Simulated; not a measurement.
The numbers below are computed, except where a source is named.
Ionisation ladder of tellurium, from Te I to Te XXII. Each ion is in the ground configuration listed by NIST, and IE = E(next ion) - E(this ion). Code: a radial shooting solver on a logarithmic mesh with Libxc functionals. Model: non-relativistic Kohn-Sham, PBE, spin-polarised, spherical densities, point nucleus; open shells are filled with parallel spins first (spin-orbit coupling, left out, can overturn this in heavy ions); relativity is left out, which matters for an element this heavy.

| species | configuration | E (hartree) | IE, Delta-SCF (eV) | IE, NIST (eV) | kind | error (eV) |
|---|---|---|---|---|---|---|
| Te I | [Kr] 4d10 5s2 5p4 | -6613.79124 | 8.702 | 9.010 | exp. | -0.308 |
| Te II | [Kr] 4d10 5s2 5p3 | -6613.47144 | 18.712 | 18.6 | exp. | +0.112 |
| Te III | [Kr] 4d10 5s2 5p2 | -6612.78379 | 27.429 | 27.84 | exp. | -0.411 |
| Te IV | [Kr] 4d10 5s2 5p1 | -6611.77581 | 36.545 | 37.416 | exp. | -0.871 |
| Te V | [Kr] 4d10 5s2 | -6610.43282 | 56.695 | 59 | exp. | -2.605 |
| Te VI | [Kr] 4d10 5s1 | -6608.34933 | 68.973 | 69 | theory | -0.127 |
| Te VII | [Kr] 4d10 | -6605.81462 | 125.50 | 124.2 | exp. | +1.3 |
| Te VIII | [Kr] 4d9 | -6601.20266 | 147.44 | 143 | theory | +4.4 |
| Te IX | [Kr] 4d8 | -6595.78432 | 170.14 | 167 | theory | +3.1 |
| Te X | [Kr] 4d7 | -6589.53194 | 193.51 | 191 | theory | +2.4 |
| Te XI | [Kr] 4d6 | -6582.42054 | 217.49 | 215 | theory | +2.5 |
| Te XII | [Kr] 4d5 | -6574.42796 | 249.19 | 245 | theory | +4.2 |
| Te XIII | [Kr] 4d4 | -6565.27054 | 275.24 | 272 | theory | +3.2 |
| Te XIV | [Kr] 4d3 | -6555.15565 | 301.89 | 299 | theory | +2.9 |
| Te XV | [Kr] 4d2 | -6544.06129 | 329.10 | 328 | theory | +1.1 |
| Te XVI | [Kr] 4d1 | -6531.96717 | 356.80 | 354 | theory | +2.8 |
| Te XVII | [Kr] | -6518.85510 | 461.27 | 461 | theory | +0.3 |
| Te XVIII | [Ar] 3d10 4s2 4p5 | -6501.90388 | 490.38 | 491 | theory | -0.6 |
| Te XIX | [Ar] 3d10 4s2 4p4 | -6483.88278 | 519.37 | 522 | theory | -2.6 |
| Te XX | [Ar] 3d10 4s2 4p3 | -6464.79629 | 557.57 | 555 | theory | +2.6 |
| Te XXI | [Ar] 3d10 4s2 4p2 | -6444.30588 | 588.14 | 599 | theory | -10.9 |
| Te XXII | [Ar] 3d10 4s2 4p1 | -6422.69224 | 618.50 | 633 | theory | -14.5 |

Reference values: NIST Atomic Spectra Database (exp. = measured, semi-emp. = semi-empirical, theory = theoretical value adopted there). Errors are taken from the NIST values before rounding. The ionisation energy per charge of the ion left behind rises most, in proportion, at Te VII ([Kr] 4d10), from 11.495 to 17.928 eV. Against the entries that are not theoretical the mean signed error is -1.7 % and the largest -4.4 %. Relativity is left out here, which matters for elements this heavy. Open shells are spherical and high-spin; term and fine-structure splittings are not resolved.

Run times: 23 timed runs behind this took 0.11 to 2.8 s of wall time each (median 0.15 s), on one thread (processor not recorded).
